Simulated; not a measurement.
Total energies of cis-Ti(OMe)2(fmdMe)2 (C8H20N4O2Ti) from the program at PBE0-D4/def2-TZVP, gas phase (1 Eh = 27.2114 eV = 2625.5 kJ/mol). The reference geometry is relaxed at PBE-D4/def2-SVP.

```json
{"state": "charge 0 singlet", "geometry": "reference", "energy (Eh)": "-1535.24765"}
{"state": "charge 1 doublet", "geometry": "reference", "energy (Eh)": "-1534.98613"}
{"state": "charge 1 doublet", "geometry": "relaxed at PBE-D4/def2-SVP", "energy (Eh)": "-1534.99863"}
{"state": "charge -1 doublet", "geometry": "reference", "energy (Eh)": "-1535.24643"}
{"state": "charge -1 doublet", "geometry": "relaxed at PBE-D4/def2-SVP", "energy (Eh)": "-1535.26402"}
{"state": "free Ti atom (triplet)", "geometry": "–", "energy (Eh)": "-849.14317"}
{"state": "free O atom (triplet)", "geometry": "–", "energy (Eh)": "-75.01860"}
{"state": "free C atom (triplet)", "geometry": "–", "energy (Eh)": "-37.80537"}
{"state": "free H atom (doublet)", "geometry": "–", "energy (Eh)": "-0.50104"}
{"state": "free N atom (quartet)", "geometry": "–", "energy (Eh)": "-54.54382"}
```

Single mean-field runs in def2-TZVP are fitted with def2-universal-jkfit.

(1) Work out the vertical ionisation energy to the doublet.

(2) Work out the vertical electron affinity, to the doublet.

(3) Give the fundamental gap IE − EA, the Mulliken electronegativity (IE + EA)/2 and the hardness (IE − EA)/2.

(4) How much does the charge 1 doublet relax, and what is the adiabatic ionisation energy?

(5) How much does the charge -1 doublet relax, and what is the adiabatic electron affinity?

(6) What is the binding energy per atom against free atoms?

(1) E(charge 1 doublet) − E(charge 0 singlet) = -1534.98613 − (-1535.24765) = 0.26152 Eh = 7.12 eV. For comparison, −ε of the highest occupied level is 5.70 eV at this level, 1.42 eV less.

(2) E(charge 0 singlet) − E(charge -1 doublet) = -1535.24765 − (-1535.24643) = -0.00122 Eh = -0.03 eV; so near zero that its sign isn't settled. The basis lacks diffuse functions, which makes affinities too small.

(3) From the values in Eh: IE − EA = 0.26152 − (-0.00122) = 0.26274 Eh = 7.15 eV; (IE + EA)/2 = 3.54 eV; (IE − EA)/2 = 3.57 eV. The HOMO–LUMO gap of the same run is 4.61 eV, 2.54 eV smaller than the fundamental gap.

(4) Relaxation: -1534.98613 − (-1534.99863) = 0.01250 Eh = 0.34 eV. Adiabatic ionisation energy: 0.24902 Eh = 6.78 eV, without zero-point energy. 

(5) Relaxation: -1535.24643 − (-1535.26402) = 0.01759 Eh = 0.48 eV. Adiabatic electron affinity: 0.01637 Eh = 0.45 eV, without zero-point energy. 

(6) Atoms: 1 × (-849.14317) + 2 × (-75.01860) + 8 × (-37.80537) + 20 × (-0.50104) + 4 × (-54.54382) = -1529.81941 Eh. Binding: -1529.81941 − (-1535.24765) = 5.42824 Eh = 147.71 eV, or 4.22 eV for each of 35 atoms (no zero-point energy, no counterpoise term).

At PBE0-D4/def2-TZVP the highest occupied level of the charge -1 doublet lies above zero (up to 1.40 eV). Energy differences put its binding near zero (-0.03 eV; vertical, to the charge 0 singlet, at PBE0-D4/def2-TZVP), which leaves it undecided. At PBE0-D4/def2-TZVP the highest occupied level of the relaxed charge -1 doublet lies above zero (up to 0.24 eV). By energy differences its removal costs 0.45 eV (each at its own geometry, to the charge 0 singlet, at PBE0-D4/def2-TZVP); self-interaction error and the lack of diffuse functions both raise the level.

Run times: 5 timed runs behind this (PBE0-D4/def2-TZVP single point; inputs of 35 atoms) took 4 to 9.6 s of wall time each (median 4.9 s), on one NVIDIA H100 GPU, with 2 threads of AMD EPYC 7R13. Launch command: `dft run in.yaml --threads 2 --pin off --events-out ev --progress --plain --max-ram 31744MiB --backend cuda --devices 0, --max-vram 18GiB`. The hosts and some GPUs were shared, and the program was a development build.
